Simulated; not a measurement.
Si(OMe)2H2 (C₂H₈O₂Si), 13 atoms. Hardware: 4 threads of Intel Xeon on a shared host.

Correlated methods freeze 9 core orbitals.

**Question.** How many basis functions does each of these runs have, and roughly what does it cost? PBE0-D4/def2-TZVP, charge 1 doublet at the geometry of the charge 0 singlet, energy; PBE0-D4/def2-TZVP, charge 0 singlet, energy, from earlier orbitals; r2SCAN-D4/def2-TZVP, charge 0 triplet at the geometry of the charge 0 singlet, energy, from earlier orbitals; PBE-D4/def2-TZVP, charge 0 singlet, energy and forces, from earlier orbitals; CCSD(T)/def2-TZVP, charge 0 singlet, energy, from earlier orbitals; PBE0-D4/def2-TZVP, charge 1 doublet, energy, from earlier orbitals; PBE-D4/def2-TZVP, charge 1 doublet at the geometry of the charge 0 singlet, energy, from earlier orbitals; revPBE-D4/def2-TZVP, charge 0 singlet, energy, from earlier orbitals; r2SCAN-D4/def2-TZVP, charge 0 singlet, energy, from earlier orbitals; B2PLYP/def2-TZVP, charge 0 singlet, energy, from earlier orbitals; PBE-D4/def2-TZVP, charge 1 doublet, energy, from earlier orbitals; PBE-D4/def2-TZVP, charge 0 triplet at the geometry of the charge 0 singlet, energy, from earlier orbitals.

**Answer.** Other jobs shared the machine, so times can vary by a factor of up to 3. A dash marks memory too small to be measured apart from the calling script's.

| run | functions | fitting or Cholesky vectors | wall time | peak host memory (GiB) |
| --- | --- | --- | --- | --- |
| revPBE-D4/def2-TZVP, charge 0 singlet, energy, from earlier orbitals | 209 | 1266 | 7.1 s | – |
| PBE-D4/def2-TZVP, charge 1 doublet, energy, from earlier orbitals | 209 | 1266 | 9.5 s | – |
| PBE-D4/def2-TZVP, charge 0 singlet, energy and forces, from earlier orbitals | 209 | 1266 | 9.5 s | – |
| r2SCAN-D4/def2-TZVP, charge 0 singlet, energy, from earlier orbitals | 209 | 1266 | 9.6 s | – |
| PBE-D4/def2-TZVP, charge 1 doublet at the geometry of the charge 0 singlet, energy, from earlier orbitals | 209 | 1266 | 13 s | – |
| PBE0-D4/def2-TZVP, charge 0 singlet, energy, from earlier orbitals | 209 | 1282 | 14 s | – |
| PBE0-D4/def2-TZVP, charge 1 doublet, energy, from earlier orbitals | 209 | 1282 | 14 s | 0.66 |
| B2PLYP/def2-TZVP, charge 0 singlet, energy, from earlier orbitals | 209 | 1420 | 17 s | – |
| PBE-D4/def2-TZVP, charge 0 triplet at the geometry of the charge 0 singlet, energy, from earlier orbitals | 209 | 1266 | 25 s | 0.56 |
| PBE0-D4/def2-TZVP, charge 1 doublet at the geometry of the charge 0 singlet, energy | 209 | 1282 | 26 s | 0.68 |
| r2SCAN-D4/def2-TZVP, charge 0 triplet at the geometry of the charge 0 singlet, energy, from earlier orbitals | 209 | 1266 | 35 s | 0.64 |
| CCSD(T)/def2-TZVP, charge 0 singlet, energy, from earlier orbitals | 209 | 1420 | 2.1 min | 3.1 |
